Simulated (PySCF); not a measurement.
# Assigning NMR signals

Atoms are numbered as in `[CH3:1][S:2][c:3]1[cH:4][n:5][c:6]([CH3:7])[p:8][cH:9]1` (H(Xn): hydrogen on atom n).

One computed conformer, in vacuum, non-relativistic Hamiltonian, averaged over atoms made equivalent by symmetry, fast rotation or ring inversion. σ from GIAO-PBE0/pcSseg-1; geometry from PBE0-D3(BJ)/def2-SVP; PySCF.

Chemical shifts δ = σref − σ; ¹³C, ¹H vs TMS, all at this level.

Q: Assign these signals to the numbered atoms. ¹³C{¹H} NMR (computed): δ 195.6 (C), 168.6 (CH), 144.4 (CH), 140.7 (C), 31.0 (CH3), 16.7 (CH3).

A: 
195.6 → C6, substituted aromatic carbon next to a ring nitrogen
168.6 → C9, aromatic CH
144.4 → C4, aromatic CH next to a ring nitrogen: the adjacent pyridine-type nitrogen withdraws density from it
140.7 → C3, aromatic carbon bearing sulfur
31.0 → C7, methyl carbon on an aromatic ring: a saturated carbon with 1 carbon neighbour and no heteroatom attached
16.7 → C1, methyl carbon bonded to S

Q: Assign these signals to the numbered atoms. ¹H NMR (400 MHz, computed): δ 8.93 (m, 1H), 8.22 (m, 1H), 2.88 (m, 3H), 2.33 (s, 3H).

A: 
8.93 → H(C9), hydrogen on an aromatic CH: aromatic region
8.22 → H(C4), hydrogen on an aromatic CH next to a ring nitrogen: ring current plus the neighbouring ring nitrogen
2.88 → H(C7), hydrogen on a methyl carbon on an aromatic ring: benzylic-type position, deshielded by the ring
2.33 → H(C1), hydrogen on a methyl carbon bonded to S

Splittings by ³¹P in the carbon and heteronuclear signals aren't shown, as no couplings were computed. Shifts are as computed. Against solution values, carbons near 30 ppm lie about +2 ppm off and those near 130 ppm about +5 ppm; carbons on S a further +3 ppm. Of 1211 compounds with measured shifts, 218 miss one by over three times the rms of a fit or turn the order of signals round; such compounds aren't used in these exercises. Multiplicities follow the n + 1 count of equivalent neighbours, as no J values were calculated; m marks all less simple cases, F and P coupling included.

Time and hardware: the PBE0/pcSseg-1 NMR shielding run behind this (17 atoms in its input) took 46 s (wall time) on one thread of Intel Xeon 6975P-C, with a peak memory of 1.1 GiB. The host was shared with other jobs.
